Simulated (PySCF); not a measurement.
GaH2Ph, C₆H₇Ga.
Bonds: Ga1–C4, C4–C5, C4–C9, C5–C6, C6–C7, C7–C8, C8–C9. Hydrogens: H2, H3 on Ga1; H10 on C5; H11 on C6; H12 on C7; H13 on C8; H14 on C9.

Method used: PBE0-D3(BJ)/def2-SVP geometry optimisation, gas phase (PySCF 2.14.0).

(1) Give the optimised bond lengths and angles.

Answers

(1) 
| bond | length (Å) |
| --- | --- |
| Ga1–H2, Ga1–H3 | 1.572 |
| Ga1–C4 | 1.953 |
| C4–C5, C4–C9 | 1.406 |
| C5–C6, C8–C9 | 1.394 |
| C5–H10, C9–H14 | 1.095 |
| C6–C7, C7–C8 | 1.395 |
| C6–H11, C8–H13 | 1.093 |
| C7–H12 | 1.093 |

Bonds in one row agree within 0.01 Å and their mean is given. A selection of angles:
| angle | degrees |
| --- | --- |
| H2–Ga1–H3 | 121.8 |
| H2–Ga1–C4 | 119.1 |
| Ga1–C4–C5 | 121.1 |
| C5–C4–C9 | 117.9 |
| C4–C5–C6 | 121.2 |
| C4–C5–H10 | 119.8 |
| C6–C5–H10 | 119.0 |
| C5–C6–C7 | 119.8 |
| C5–C6–H11 | 120.1 |
| C7–C6–H11 | 120.0 |
| C6–C7–C8 | 120.0 |
| C6–C7–H12 | 120.0 |

Dihedral angles: Ga1–C4–C5–C6 180° (antiperiplanar); Ga1–C4–C9–C8 180° (antiperiplanar); C4–C5–C6–C7 0° (synperiplanar); C5–C6–C7–C8 0° (synperiplanar); C6–C7–C8–C9 0° (synperiplanar); C7–C8–C9–C4 0° (synperiplanar).

The 7 heavy atoms lie in one plane (0.002 Å rms). Ga1 (gallium bonded to C and 2 H) is planar (angles 121.8°, 119.1° and 119.1°, sum 360.0°, 0.00 Å off the plane of its three neighbours).

Point group: C2v (every atom within 0.08 Å of its image). No PBE0-D3(BJ)/def2-SVP frequencies stand behind this structure, so it isn't proved a minimum. The numbers are those of one conformer.

The PBE0-D3(BJ)/def2-SVP geometry optimisation behind this (14 atoms in its input) took 3.2 min of wall time on one thread of Arm Neoverse N1, with a peak memory of 0.58 GiB. The host was shared with other jobs, which can slow a run.
